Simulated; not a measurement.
A set of 12 reactions (group exchange), with CCSD(T)/CBS values in kJ/mol:

```json
{"reaction": "`C[CH2][Al]([CH3])[F]` + `CSC(O)S` → `C[S][Al]([CH3])[F]` + `CCC(O)S`", "ΔE": "-136.5"}
{"reaction": "`B[Si]1(O)CN1` + `CB(C)F` → `BCB(C)F` + `O[SiH]1CN1`", "ΔE": "-42.7"}
{"reaction": "`C[SiH2]C(F)BF` + `C=CSC` → `C=CS[SiH2]C` + `CC(F)BF`", "ΔE": "-80.7"}
{"reaction": "`NC1=C[SiH]1Cl` + SiH₄ → `NC1=C[SiH]1[SiH3]` + HCl", "ΔE": "104.6"}
{"reaction": "`[OH][GeH2][I]` + CH₄ → `[CH3][GeH2][I]` + H₂O", "ΔE": "33.8"}
{"reaction": "`C=CC(N)[SeH]` + `BC=C` → `C=CB[SeH]` + `C=CCN`", "ΔE": "-120.6"}
{"reaction": "`FC(F)[SiH3]` + `OC[AsH2]` → `OC([SiH3])[AsH2]` + `FCF`", "ΔE": "-28.5"}
{"reaction": "`[SiH3]CO[SiH2]Cl` + BH₃ → `B[SiH2]OC[SiH3]` + HCl", "ΔE": "132.8"}
{"reaction": "`FC(F)[SiH3]` + `FCS` → `FC([SiH3])S` + `FCF`", "ΔE": "-19.0"}
{"reaction": "`N[Si]1(F)CS1` + GeH₄ → `F[Si]1([GeH3])CS1` + NH₃", "ΔE": "44.6"}
{"reaction": "`CSC(=O)CCl` + `NC=O` → `NC(=O)CCl` + `CSC=O`", "ΔE": "-9.9"}
{"reaction": "`FC(F)O[SiH3]` + `C[C@H]1O[Si@H]1F` → `F[Si@@H]1O[C@H]1[SiH3]` + `COC(F)F`", "ΔE": "147.3"}
```

Computed with an electronic-structure code on PBE0-D4/def2-TZVP structures; ΔE is electronic, products minus reactants. CCSD(T)/CBS is the MP2 limit (def2-TZVPP, def2-QZVPP) plus CCSD(T) − MP2 in def2-TZVPP, frozen cores. This one scheme is used for every species. DFT in def2-TZVPP. def2 core potentials past Kr. For As, Ge, I, Se outer-core shells are correlated without core-valence functions, which leaves a few kJ/mol of doubt a bond. Scalar relativity is left out up to krypton. One conformer a species, not always the lowest.

Task: Give the mean, mean absolute and largest difference (level minus CCSD(T)/CBS, kJ/mol) for: PBE-D4, r2SCAN-D4, ωB97X-V, PBE, PBE0, HF/def2-TZVPP, MP2/def2-TZVPP, SCS-MP2/def2-TZVPP, CCSD(T)/def2-TZVPP, HF/def2-QZVPP, SCS-MP2/def2-QZVPP, HF/CBS(def2), MP2/CBS(def2), CCSD/CBS(def2). (Best estimate.)

Result: the program gave:
```csv
level,mean,mean absolute,largest
PBE-D4,-1.3,9.1,-15.7
r2SCAN-D4,1.4,3.9,12.2
ωB97X-V,2.3,3.5,9.3
PBE,-0.8,9.9,-16.1
PBE0,-1.1,5.4,-9.2
HF/def2-TZVPP,6.3,10.3,25.2
MP2/def2-TZVPP,1.2,4.4,8.9
SCS-MP2/def2-TZVPP,2.8,4.3,8.9
CCSD(T)/def2-TZVPP,-0.1,1.5,4.6
HF/def2-QZVPP,6.6,10.6,26.5
SCS-MP2/def2-QZVPP,3.0,4.5,10.0
HF/CBS(def2),6.7,10.7,26.7
MP2/CBS(def2),1.3,4.5,12.5
CCSD/CBS(def2),0.6,1.4,3.6
```

The largest T1 diagnostic in the set is 0.016, for `CSC=O` (customary mark 0.02).

CCSD(T)/CBS is a level of theory with its own doubt, and the functionals carry their triple-zeta basis error, so these figures describe this set and don't rank the functionals.

Wall-clock times of runs on species here (2 to 14 atoms): PBE-D4/def2-TZVPP single point (45 runs), 0.25 to 4.9 s each on 2 to 4 threads, plus one NVIDIA H100 GPU for one of the runs; wB97X-V/def2-TZVPP single point (45 runs), 0.5 to 15 s each on 2 to 4 threads, plus one NVIDIA H100 GPU for one of the runs; MP2/def2-QZVPP single point (36 runs), 7 to 42 s each on 2 to 4 threads, plus one NVIDIA H100 GPU for one of the runs; PBE0-D4/def2-TZVP vibrational analysis (31 runs), 0.8 s to 3.5 min each on 2 to 4 threads, plus one NVIDIA H100 GPU for one of the runs. They ran on various AMD EPYC, Arm Neoverse and Intel Xeon processors (where recorded). Some hosts and some GPUs were shared, and the program was a development build.
